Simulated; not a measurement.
`O=CO[SiH2]CO` and `OC[SiH2]O[SiH3]` differ in one atom or group.

PBE0-D4/def2-TZVP geometries, multiplicity 1. Each molecule was computed in one conformer, which needn't be the lowest.

```json
{"property": "LUMO energy (PBE0/def2-TZVPP) / eV", "`O=CO[SiH2]CO`": "-0.34"}
{"property": "HOMO–LUMO gap (B3LYP/def2-TZVPP) / eV", "`O=CO[SiH2]CO`": "7.32"}
{"property": "size of the dipole moment (ωB97M-V/def2-TZVPP) / D", "`O=CO[SiH2]CO`": "1.32"}
{"property": "size of the dipole moment (B3LYP/def2-TZVPP) / D", "`O=CO[SiH2]CO`": "1.30"}
{"property": "HOMO–LUMO gap (ωB97M-V/def2-TZVPP) / eV", "`O=CO[SiH2]CO`": "12.41"}
{"property": "HOMO energy (PBE/def2-TZVPP) / eV", "`O=CO[SiH2]CO`": "-6.53"}
```

Q: Give the same properties after the change, and the shifts. (An estimate is asked.)

A: the program gave:
```
                                          property  `OC[SiH2]O[SiH3]`  shift
                LUMO energy (PBE0/def2-TZVPP) / eV               0.08   0.42
             HOMO–LUMO gap (B3LYP/def2-TZVPP) / eV               7.80   0.48
size of the dipole moment (ωB97M-V/def2-TZVPP) / D               2.30   0.98
  size of the dipole moment (B3LYP/def2-TZVPP) / D               2.29   0.99
           HOMO–LUMO gap (ωB97M-V/def2-TZVPP) / eV              12.22  -0.19
                 HOMO energy (PBE/def2-TZVPP) / eV              -6.59  -0.06
```

With PBE0 the HOMO rises by 0.05 eV and the LUMO rises by 0.42 eV, so the gap widens by about 0.37 eV. PBE moves the HOMO by -0.06 eV and ωB97M-V by 0.16 eV. Dipoles are sizes alone; their direction can turn.

B3LYP here is the variant with VWN-RPA as its local correlation; programs differ in this.

Positive LUMOs are unbound, so they and the gaps depend on the basis.

Wall times of runs on species here (12 to 13 atoms): PBE0-D4/def2-TZVPP single point (2 runs), 3.2 to 3.8 s each; wB97M-V/def2-TZVPP single point (2 runs), 13 to 15 s each; PBE0-D4/def2-TZVP relaxation (2 runs), 37 to 38 s each. They ran on 4 threads of Arm Neoverse V1 or Arm Neoverse V2. The hosts were shared, so the times are rough. The program was a development build.
